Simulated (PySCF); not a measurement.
**Electron correlation in Pa²⁺ (protactinium, charge +2)**

[Rn] 5f2 7s1, one real determinant (an excited configuration). All numbers are calculated (PySCF 2.14, the spin-free X2C one-electron Hamiltonian (Gaussian nucleus), in cc-pVDZ-X2C (9s8p6d4f1g, 100 functions)). Frozen: [Xe] 4f14 5d10; 11 electrons correlated.

MP2 pair energies summed by pair of shells (mhartree):

```
 pair   energy  share (%)
6p-6p  -101.66       44.2
5f-6p   -56.71       24.7
6s-6p   -27.14       11.8
6p-7s   -22.01        9.6
5f-6s    -7.54        3.3
5f-7s    -5.50        2.4
6s-6s    -4.35        1.9
5f-5f    -3.60        1.6
6s-7s    -1.25        0.5
```

Total MP2 correlation energy: -229.76 mhartree.

Same-spin part -71.46 and opposite-spin part -158.30 mhartree; SCS-MP2 scales them by 1/3 and 6/5 to -213.78 mhartree.

The reference is one real determinant that mixes LS terms of this configuration.

Timing: the PySCF run behind this took 0.67 s (wall time) on one thread of Arm Neoverse V1. The host was shared with other jobs, which can slow a run. Work shared with other runs, such as the integrals, isn't counted.
